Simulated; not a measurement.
`[CH3][GaH][O][InH2]` + `C[SeH]` → `[CH3][GaH][Se]C` + `[OH][InH2]` at 700 K and 1 bar (ligand exchange at a Ga–O bond).

Gas-phase electronic energies from the program, PBE0-D4/def2-TZVP geometries. CBS: MP2 limit from def2 TZ/QZ plus the TZ coupled-cluster correction, frozen cores. Elements past krypton have def2 core potentials. For Ga, In, Se outer-core shells are correlated without core-valence functions, which leaves a few kJ/mol of doubt a bond. Scalar relativity is left out up to krypton. Each species was taken in one conformer, which may not be the lowest.

```tsv
species	CCSD(T)/CBS energy (Eh)	H − E (kJ/mol)	S (J/(mol·K))
`[CH3][GaH][O][InH2]`	-2230.61102	236.8	530.3
`C[SeH]`	-2441.15625	157.6	325.3
`[CH3][GaH][Se]C`	-4405.00109	293.9	516.8
`[OH][InH2]`	-266.78179	108.6	338.8
```

H − E and S are ideal-gas, rigid-rotor, harmonic terms from PBE0-D4/def2-TZVP, for one conformer and one mirror image of each species. 1 Eh = 2625.50 kJ/mol, R = 8.31446 J/(mol·K).

Problem. By hand: ΔE, ΔH, ΔS and ΔG.

Solution. ΔE = (-4405.00109) + (-266.78179) − (-2230.61102) − (-2441.15625) = -0.01561 Eh = -41.0 kJ/mol. Δ(H − E) = 293.9 + 108.6 − 236.8 − 157.6 = 8.1, so ΔH = -32.9 kJ/mol. ΔS = 516.8 + 338.8 − 530.3 − 325.3 = 0.0 J/(mol·K). ΔG = -32.9 − 700 × (0.0)/1000 = -32.9 kJ/mol.

Problem. By hand: the equilibrium constant, and the temperature at which ΔG would vanish if ΔH and ΔS stayed fixed.

Solution. log₁₀ K = −ΔG/(RT ln 10) = 2.5. With ΔH or ΔS at zero there is no such temperature.

The number of gas molecules stays the same, so ΔS is small and ΔH decides. A doubt of 5 kJ/mol in ΔE shifts log₁₀ K by 0.4 here. Other conformers and mirror images would add mixing entropy, several J/(mol·K) or more a flexible species. Modes under 60 cm⁻¹, often nearly free rotors, make the harmonic entropy too high. These are equilibria of isolated gas molecules and say nothing of rates. Largest T1 diagnostic: 0.017 (customary marks: 0.02 for closed shells, 0.045 for open ones).

ΔS is within the doubt of such terms, so its sign, and with it that verdict, could turn.

Wall-clock times of runs on species here (5 to 11 atoms): PBE0-D4/def2-TZVP relaxation (4 runs), 7.5 s to 4.5 min each; PBE0-D4/def2-TZVP vibrational analysis (4 runs), 24 s to 3.6 min each. They ran on 2 to 4 threads of various AMD EPYC and Arm Neoverse processors (where recorded). Some hosts were shared, and the program was a development build.
